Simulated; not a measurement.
Results of a calculation; reference values are marked as such.
At V, 81 electrons, occupied as [Hg] 6p1.

Code: a radial shooting solver on a logarithmic mesh with Libxc functionals. Model: scalar-relativistic Kohn-Sham, PBE, spin-polarised, spherical densities, point nucleus; open shells are filled with parallel spins first (spin-orbit coupling, left out, can overturn this in heavy ions).

Energy parts (eV):
| part | energy |
|---|---|
| total | -622174.29 |
| kinetic | 711329.41 |
| electron-nucleus | -1556096.61 |
| Hartree | 233745.13 |
| exchange-correlation | -11152.23 |

Orbitals (lengths in bohr, moments of r in powers of bohr; r(max) is where P^2 peaks):
| orbital | occ. | eigenvalue (eV) | <r^2> | r(max) |
|---|---|---|---|---|
| 1s up | 1 | -95987.81 | 0.0003248 | 0.009291 |
| 1s down | 1 | -95987.78 | 0.0003248 | 0.009291 |
| 2s up | 1 | -17436.20 | 0.004905 | 0.05429 |
| 2s down | 1 | -17436.19 | 0.004905 | 0.05429 |
| 2p up | 3 | -14830.18 | 0.004236 | 0.04556 |
| 2p down | 3 | -14830.16 | 0.004236 | 0.04556 |
| 3s up | 1 | -4286.384 | 0.03148 | 0.1532 |
| 3s down | 1 | -4286.368 | 0.03148 | 0.1532 |
| 3p up | 3 | -3547.327 | 0.03294 | 0.1542 |
| 3p down | 3 | -3547.309 | 0.03294 | 0.1542 |
| 3d up | 5 | -2829.547 | 0.02731 | 0.1257 |
| 3d down | 5 | -2829.531 | 0.02731 | 0.1257 |
| 4s up | 1 | -1042.049 | 0.1488 | 0.3433 |
| 4s down | 1 | -1042.022 | 0.1488 | 0.3433 |
| 4p up | 3 | -800.0986 | 0.1713 | 0.3636 |
| 4p down | 3 | -800.0697 | 0.1713 | 0.3636 |
| 4d up | 5 | -531.1562 | 0.1903 | 0.3684 |
| 4d down | 5 | -531.1236 | 0.1903 | 0.3684 |
| 4f up | 7 | -236.9455 | 0.2070 | 0.3275 |
| 4f down | 7 | -236.9090 | 0.2069 | 0.3275 |
| 5s up | 1 | -228.7242 | 0.6948 | 0.7357 |
| 5s down | 1 | -228.6433 | 0.6947 | 0.7357 |
| 5p up | 3 | -158.9443 | 0.8984 | 0.8193 |
| 5p down | 3 | -158.8558 | 0.8973 | 0.8194 |
| 5d up | 5 | -81.4204 | 1.408 | 0.9631 |
| 5d down | 5 | -81.2074 | 1.397 | 0.9625 |
| 6s up | 1 | -58.3043 | 3.656 | 1.662 |
| 6s down | 1 | -57.3985 | 3.637 | 1.654 |
| 6p up | 1 | -42.5258 | 5.259 | 1.979 |
| 6p down | 0 | -41.5090 | 5.269 | 1.974 |
| 6d up | 0 | -25.8569 | 9.781 | 2.692 |
| 6d down | 0 | -24.9462 | 9.846 | 2.707 |
| 7s up | 0 | -24.8101 | 14.66 | 3.540 |
| 5f up | 0 | -22.8513 | 6.347 | 1.849 |
| 5f down | 0 | -21.9954 | 6.299 | 1.807 |

The highest occupied level is 6p up at -42.526 eV. For comparison, the ionisation energy in NIST's Atomic Spectra Database is 50.390 eV (semi-empirical). In exact Kohn-Sham theory the highest level is minus the ionisation energy, but local and semilocal functionals leave it too shallow, through self-interaction and a potential that decays too fast; potentials with the right tail come closer.

The calculation behind this took 0.39 s of wall time on one thread (processor not recorded).
